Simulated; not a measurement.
Removal energies from the berkelium ion Bk5+, [Rn] 5f6, by Delta-SCF beside the eigenvalue of the level emptied. All-electron calculation, scalar-relativistic Kohn-Sham, PBEsol, spin-polarised, spherical densities, finite nucleus; Fermi nuclear charge, rms radius of each element as measured or else 0.836 A^(1/3) + 0.57 fm. Program: a radial shooting solver on a logarithmic mesh with Libxc functionals. Open shells are filled with parallel spins first.

| removed from | final configuration | Delta-SCF (eV) | -eigenvalue (eV) |
|---|---|---|---|
| 5f | [Rn] 5f5 | 75.279 | 66.302 |
| 6p | [Hg] 5f6 6p5 | 84.350 | 77.716 |
| 6s | [Xe] 4f14 5d10 5f6 6s1 6p6 | 119.10 | 111.48 |
| 5d | [Xe] 4f14 5d9 5f6 6s2 6p6 | 194.02 | 183.76 |

Cost: 5 timed runs behind this took 0.33 to 0.37 s of wall time each (median 0.34 s), on one thread (processor not recorded).
